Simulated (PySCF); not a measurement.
Rapidly exchanging positions averaged, no solvent, single conformer, non-relativistic Hamiltonian. Shieldings: GIAO PBE0/pcSseg-1; geometry from GFN2-xTB; PySCF.

Chemical shifts δ = σref − σ; $^{1}$H (σref 31.72) and $^{13}$C (σref 186.93) against TMS, all at this level. Shifts are as computed. Against solution values, carbons near 30 ppm lie about +3 ppm off and those near 130 ppm about +5 ppm. Of 1211 compounds with measured shifts, 218 miss one by over three times the rms of a fit or turn the order of signals round; such compounds aren't used in these exercises. OH and NH positions are gas-phase values without hydrogen bonding to other molecules.

Task: Order these molecules by the shift of their most shielded carbon, lowest δ first.
A. C#Cc1ccccc1C=O
B. C=C(CO)CCC
C. Cc1oc(F)cp1
D. FC1=C[C@@H]2C=C[C@H]12

Result: B (16.7 ppm, methyl carbon), C (22.3 ppm, methyl carbon on an aromatic ring), D (40.2 ppm, allylic sp3 CH), A (84.7 ppm, alkyne carbon).

Task: Order these molecules by the shift of their most shielded carbon-bound hydrogen, lowest δ first.
A. FC1=C[C@@H]2C=C[C@H]12
B. Cc1coc(F)p1
C. C#Cc1ccccc1C=O
D. C=C(CO)CCC

Result: D (1.14 ppm, hydrogen on a methyl carbon), B (2.46 ppm, hydrogen on a methyl carbon on an aromatic ring), C (3.30 ppm, hydrogen on a terminal alkyne carbon), A (3.65 ppm, hydrogen on an allylic sp3 CH).

Task: How many $^{13}$C and $^{1}$H signals does each give (equivalence by symmetry and fast rotation, but not about amide C–N or C=N bonds)? `Cc1oc(F)cp1`, `C#Cc1ccccc1C=O`, `C=C(CO)CCC`, `Cc1coc(F)p1`, `FC1=C[C@@H]2C=C[C@H]12`

Result: Cc1oc(F)cp1: 4 C, 2 H; C#Cc1ccccc1C=O: 9 C, 6 H; C=C(CO)CCC: 6 C, 7 H; Cc1coc(F)p1: 4 C, 2 H; FC1=C[C@@H]2C=C[C@H]12: 6 C, 5 H.

Cost: 5 timed runs behind this (PBE0/pcSseg-1 NMR shielding; inputs of 11 to 19 atoms) took 12 to 97 s of wall time each (median 53 s), on one thread of various Arm Neoverse and Intel Xeon processors (where recorded). Some hosts were shared with other jobs.
